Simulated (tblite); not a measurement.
Compound: C₅H₁₀O₂Si.
Atom-mapped SMILES: `[CH2:1]=[CH:2][C@:3]1([OH:4])[CH2:5][Si@@H:6]([OH:7])[CH2:8]1` (hydrogens: H9, H10 on C1; H11 on C2; H12 on O4; H13, H14 on C5; H15 on Si6; H16 on O7; H17, H18 on C8)

Geometry (GFN2-xTB, Å), atoms numbered from 1 in this order:
```
atom  x, y, z in Å
C1    -2.7824   -0.1888   -0.3225
C2    -1.6358    0.1832    0.2179
C3    -0.2801   -0.0910   -0.3543
O4    -0.3154   -0.9429   -1.4842
C5     0.7413   -0.6278    0.6901
Si6    2.1003    0.4897   -0.0620
O7     3.1126   -0.2092   -1.1215
C8     0.4778    1.1908   -0.7867
H9    -3.7289    0.0441    0.1345
H10   -2.8233   -0.7258   -1.2566
H11   -1.6168    0.7438    1.1435
H12   -0.7708   -1.7539   -1.2327
H13    0.4472   -0.3608    1.7023
H14    0.8490   -1.7109    0.6523
H15    2.9818    1.2814    0.7741
H16    2.7532   -0.7383   -1.8322
H17    0.3978    1.3550   -1.8580
H18    0.0838    2.0677   -0.2805
```

Computed with GFN2-xTB (tblite): harmonic, unscaled wavenumbers at the GFN2-xTB geometry, gas phase. Errors from tens to a few hundred cm⁻¹ against measured bands are possible. Modes of hydrogen on silicon can be 10 to 20 % off. One conformer, not necessarily the lowest.

Harmonic wavenumbers (cm⁻¹): 29.1, 69.8, 168.7, 183.9, 267.8, 292.8, 318.4, 355.4, 372.8, 406.5, 415.3, 527.2, 593.6, 608.7, 649.6, 687.6, 715.7, 729.2, 775.2, 815.6, 846.6, 891.1, 921.7, 973.4, 1018.9, 1020.9, 1031.6, 1046.6, 1067.4, 1178.9, 1198.2, 1239.5, 1272.1, 1298.9, 1412.3, 1455.5, 1466.7, 1703.6, 2369.3, 2991.6, 3014.9, 3020.9, 3026.1, 3055.3, 3097.3, 3122.3, 3541.9, 3630.0.

A = 4106, B = 1051, C = 992.2 MHz; mass 130.045 u (most abundant isotopes); point group C1, symmetry number 1.

Problem. Zero-point energy?

Solution. Half the sum of the wavenumbers: 30448 cm⁻¹ = 87.06 kcal/mol.

Problem. Entropy at 400 K, 1 bar (ideal gas, RRHO, classical rotation)?

Solution. Translation 41.99, rotation 29.58, vibration 38.31: S = 109.9 cal/(mol K).

Problem. And Cp and H(400 K) − H(0)?

Solution. Cp = 49.58 cal/(mol K), of which vibrations give 41.63 (their classical limit is 48 R = 95.4); H(400 K) − H(0) = 11.35 kcal/mol without the zero-point energy, 8.18 from vibrations.

Problem. What must be added to the electronic energy to get the Gibbs energy at 400 K and 1 bar?

Solution. ZPE + [H(400 K) − H(0)] − T·S = 87.06 + 11.35 − 43.95 = 54.46 kcal/mol.

Problem. Blend soft modes into free rotors: weight 1/[1 + (100 cm⁻¹/ν̃)⁴] for the oscillator and the rest for a rotor with moment μB/(μ + B), μ = h/(8π²ν), B = 10⁻⁴⁴ kg m². What vibrational entropy results?

Solution. 35.18 cal/(mol K) in place of 38.31, which changes −T·S at 400 K by +1.25 kcal/mol.

Problem. How do the functions run with temperature in this model?

Solution. 
```
 T (K)  S (cal/(mol K))  Cp (cal/(mol K))  H − H(0) (kcal/mol)  G − H(0) (kcal/mol)  ln q(vib)
   150             76.1              22.5                 2.20                -9.22       2.85
   250             90.3              34.1                 5.03               -17.56       5.21
298.15             96.8              39.5                 6.80               -22.07       6.40
   600            132.9              63.6                22.78               -56.93      14.11
   900            161.3              76.2                43.92              -101.21      21.33
```

q(vib) and H(0) count from the zero-point level.

Problem. Which modes carry the vibrational entropy at 400 K?

Solution. 29.1 cm⁻¹: 6.47; 69.8 cm⁻¹: 4.74; 168.7 cm⁻¹: 3.01; 183.9 cm⁻¹: 2.84; 267.8 cm⁻¹: 2.14; 292.8 cm⁻¹: 1.97 cal/(mol K); the other 42 give 17.14 together.

Hindered rotation and anharmonicity are outside this model. Other conformers, if any are populated, would add a mixing term that is left out. The structure is chiral; the term R ln 2 for an equal mix with its mirror image is left out.

The GFN2-xTB harmonic vibrations run behind this (18 atoms in its input) took 2.8 s of wall time on one thread of Intel Xeon at 2.5 GHz. The host was shared with other jobs.
